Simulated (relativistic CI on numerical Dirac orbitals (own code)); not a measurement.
# Electric-dipole lines of Fr XI

Calculated at this level of theory: Dirac-Coulomb-Breit CI, KLI orbitals optimised for each configuration, model QED (radiative potential, 1s self-energy scaled to tabulated hydrogen-like ionisation energies), unscaled Slater integrals (own radial code, finite nucleus).

Configurations in the expansion (outside the closed core [Kr] 4d10 4f14): 5s²5p⁶5d⁹, 5s²5p⁶5d⁸6s, 5s²5p⁶5d⁸5f, 5s²5p⁵5d¹⁰, 5s²5p⁶5d⁸6p, 5s²5p⁶5d⁸5g, 5s²5p⁶5d⁷6s6p, 5s²5p⁶5d⁷5f6s, 5s5p⁶5d¹⁰, 5s²5p⁶5d⁸6d, 5s²5p⁵5d⁹5f, 5s²5p⁶5d⁸7s, 5s²5p⁶5d⁸7p, 5s²5p⁶5d⁸6f, 5s²5p⁶5d⁷6s², 5s²5p⁶5d⁶5f6s², 5s²5p⁶5d⁶6s²6p, 5s²5p⁶5d⁶5g6s². Double excitations out of closed p, d and f shells are left out; levels of such configurations are missing from the list, as are those of other unlisted configurations, and high levels can miss mixing partners.

```
λ vac (nm)                     Lower                     Upper   A (s⁻¹)        gf  Branching (%)
    11.741       5s²5p⁶5d⁹ ²D5/2 [1]  5s²5p⁶5d⁸5f ²D°3/2 [190]  1.47e+12  1.21e+01           76.5
    12.042       5s²5p⁶5d⁹ ²D5/2 [1]  5s²5p⁶5d⁸5f ²F°7/2 [171]  1.93e+12  3.36e+01          100.0
    12.129       5s²5p⁶5d⁹ ²D5/2 [1]  5s²5p⁶5d⁸5f ²D°5/2 [166]  1.88e+12  2.49e+01           99.8
    12.364       5s²5p⁶5d⁹ ²D3/2 [2]  5s²5p⁶5d⁸5f ²D°3/2 [190]  4.49e+11  4.12e+00           23.4
    13.442       5s²5p⁶5d⁹ ²D3/2 [2]  5s²5p⁶5d⁸5f ²P°1/2 [141]  6.97e+11  3.78e+00          100.0
    16.619       5s²5p⁶5d⁹ ²D5/2 [1]   5s²5p⁶5d⁸6p ²D°3/2 [39]  4.95e+10  8.21e-01           78.9
    16.795       5s²5p⁶5d⁹ ²D5/2 [1]   5s²5p⁶5d⁸6p ²D°5/2 [36]  2.82e+10  7.16e-01           70.5
    16.961       5s²5p⁶5d⁹ ²D5/2 [1]   5s²5p⁶5d⁸6p ²D°5/2 [35]  4.27e+10  1.10e+00           77.6
    17.027       5s²5p⁶5d⁹ ²D5/2 [1]   5s²5p⁶5d⁸6p ²F°7/2 [34]  3.88e+10  1.35e+00           77.7
    17.053       5s²5p⁶5d⁹ ²D3/2 [2]   5s²5p⁶5d⁸6p ²D°3/2 [46]  4.18e+10  7.29e-01           64.4
    17.392       5s²5p⁶5d⁹ ²D5/2 [1]   5s²5p⁶5d⁸6p ²F°7/2 [31]  1.90e+10  6.89e-01           82.5
    34.490   5s²5p⁶5d⁸6p ²F°5/2 [22]   5s²5p⁶5d⁸6d ²F7/2 [157]  2.48e+10  3.54e+00           58.3
    34.503   5s²5p⁶5d⁸6p ⁴D°7/2 [19]   5s²5p⁶5d⁸6d ⁴G9/2 [147]  1.48e+10  2.64e+00           33.6
    34.678   5s²5p⁶5d⁸6p ⁴G°7/2 [24]   5s²5p⁶5d⁸6d ⁴G7/2 [174]  2.05e+10  2.95e+00           44.2
    34.883   5s²5p⁶5d⁸6p ⁴G°7/2 [24]   5s²5p⁶5d⁸6d ⁴H9/2 [173]  3.76e+10  6.86e+00           80.6
    34.889   5s²5p⁶5d⁸6p ²G°9/2 [20]   5s²5p⁶5d⁸6d ⁴G9/2 [147]  2.10e+10  3.84e+00           47.9
    34.997   5s²5p⁶5d⁸6p ⁴G°5/2 [28]   5s²5p⁶5d⁸6d ²F7/2 [185]  2.17e+10  3.19e+00           50.7
    35.128   5s²5p⁶5d⁸6p ⁴D°7/2 [19]   5s²5p⁶5d⁸6d ⁴D7/2 [145]  2.12e+10  3.14e+00           58.7
    35.167   5s²5p⁶5d⁸6p ²H°9/2 [29]  5s²5p⁶5d⁸6d ²I11/2 [193]  3.99e+10  8.88e+00           83.8
    35.190   5s²5p⁶5d⁸6p ²G°9/2 [20]  5s²5p⁶5d⁸6d ²H11/2 [146]  3.89e+10  8.67e+00           84.0
    35.272   5s²5p⁶5d⁸6p ⁴D°7/2 [19]   5s²5p⁶5d⁸6d ⁴P5/2 [144]  3.75e+10  4.20e+00           80.9
    44.418  5s²5p⁶5d⁸6p ⁴G°11/2 [32]  5s²5p⁶5d⁸6d ⁴H13/2 [150]  2.82e+10  1.17e+01           85.9
    44.466   5s²5p⁶5d⁸6p ²D°5/2 [36]   5s²5p⁶5d⁸6d ²F7/2 [162]  1.62e+10  3.83e+00           49.1
    44.467   5s²5p⁶5d⁸6p ⁴G°9/2 [42]  5s²5p⁶5d⁸6d ⁴H11/2 [180]  2.74e+10  9.76e+00           85.7
    44.655   5s²5p⁶5d⁸6p ²F°7/2 [38]   5s²5p⁶5d⁸6d ²G9/2 [165]  2.29e+10  6.84e+00           71.8
    44.703   5s²5p⁶5d⁸6p ⁴F°7/2 [44]   5s²5p⁶5d⁸6d ⁴G9/2 [184]  1.87e+10  5.61e+00           58.5
    44.823    5s²5p⁶5d⁸6s ²G9/2 [13]   5s²5p⁶5d⁸6p ²G°9/2 [71]  7.73e+09  2.33e+00           67.1
    45.083   5s²5p⁶5d⁸6p ⁴F°9/2 [33]  5s²5p⁶5d⁸6d ⁴G11/2 [153]  1.88e+10  6.87e+00           58.5
    45.317     5s²5p⁶5d⁸6s ⁴F9/2 [3]   5s²5p⁶5d⁸6p ⁴F°9/2 [33]  7.64e+09  2.35e+00           64.2
    45.540     5s²5p⁶5d⁸6s ⁴F5/2 [8]   5s²5p⁶5d⁸6p ²D°3/2 [46]  9.54e+09  1.19e+00           14.7
    45.825     5s²5p⁶5d⁸6s ²D5/2 [5]   5s²5p⁶5d⁸6p ²F°7/2 [38]  9.37e+09  2.36e+00           66.6
    45.907    5s²5p⁶5d⁸6s ²G7/2 [14]   5s²5p⁶5d⁸6p ²G°7/2 [70]  9.26e+09  2.34e+00           50.5
    45.958     5s²5p⁶5d⁸6s ⁴P1/2 [7]   5s²5p⁶5d⁸6p ²P°3/2 [45]  1.00e+10  1.27e+00           55.6
    46.408     5s²5p⁶5d⁸6s ⁴F5/2 [8]   5s²5p⁶5d⁸6p ⁴F°7/2 [44]  4.66e+09  1.20e+00           25.1
    46.441     5s²5p⁶5d⁸6s ⁴F7/2 [9]   5s²5p⁶5d⁸6p ⁴F°7/2 [44]  6.54e+09  1.69e+00           35.2
    46.712     5s²5p⁶5d⁸6s ⁴F9/2 [3]  5s²5p⁶5d⁸6p ⁴G°11/2 [32]  1.16e+10  4.56e+00          100.0
    46.765     5s²5p⁶5d⁸6s ²F7/2 [4]   5s²5p⁶5d⁸6p ²D°5/2 [35]  1.06e+10  2.08e+00           19.3
    46.919     5s²5p⁶5d⁸6s ²D5/2 [5]   5s²5p⁶5d⁸6p ²D°5/2 [36]  5.18e+09  1.03e+00           12.9
    46.982    5s²5p⁶5d⁸6s ²F5/2 [11]   5s²5p⁶5d⁸6p ⁴D°7/2 [52]  7.04e+09  1.86e+00           69.6
    46.985    5s²5p⁶5d⁸6s ²F5/2 [17]   5s²5p⁶5d⁸6p ²F°7/2 [85]  8.92e+09  2.36e+00           74.3
    47.008     5s²5p⁶5d⁸6s ⁴F5/2 [8]   5s²5p⁶5d⁸6p ⁴D°5/2 [43]  6.69e+09  1.33e+00           43.0
    47.264     5s²5p⁶5d⁸6s ²F7/2 [4]   5s²5p⁶5d⁸6p ²F°7/2 [34]  6.73e+09  1.80e+00           13.5
    47.282     5s²5p⁶5d⁸6s ⁴F7/2 [9]   5s²5p⁶5d⁸6p ⁴G°9/2 [42]  1.07e+10  3.60e+00           94.5
    47.538     5s²5p⁶5d⁸6s ²F7/2 [4]   5s²5p⁶5d⁸6p ⁴F°9/2 [33]  4.10e+09  1.39e+00           34.5
    48.185    5s²5p⁶5d⁸6s ²G9/2 [13]  5s²5p⁶5d⁸6p ²H°11/2 [56]  1.01e+10  4.23e+00           99.6
```

Terms are leading LS components. Brackets give the number of a level in order of energy, since labels repeat. The list gives strong lines, with weight on those to low levels, without lines whose two gauges differ by over a factor of 2.5, among the lowest 200 of 2108 levels, so that lines to higher ones, which can be the strongest, are missing. Levels whose partners in the same complex of configurations lie outside the list can be far off, and so can their lines. Rates are taken at the computed energies, electric ones in the length gauge.

At this charge transitions that keep the count of f electrons are usually good to a few per cent. Terms inside the open d or f shell come out 10 to 20 % too wide with unscaled integrals. Levels and lines within the n = 5 or 6 shells can be off by up to 10 % or somewhat more, and those that change n by about 2 %, since core polarisation is missing. Levels that differ in their count of f electrons can be misplaced by several ten thousand cm⁻¹, since the correlation energy of f electrons is missing or only estimated; rates across such gaps can be off by orders of magnitude.

LS names give the leading component of a level, which can be under half, so a name can repeat, a term be missing and a line seem to break the LS rules.

The calculation behind this took 2.1 s on one thread of Arm Neoverse V2. The host was shared, so the time is rough.
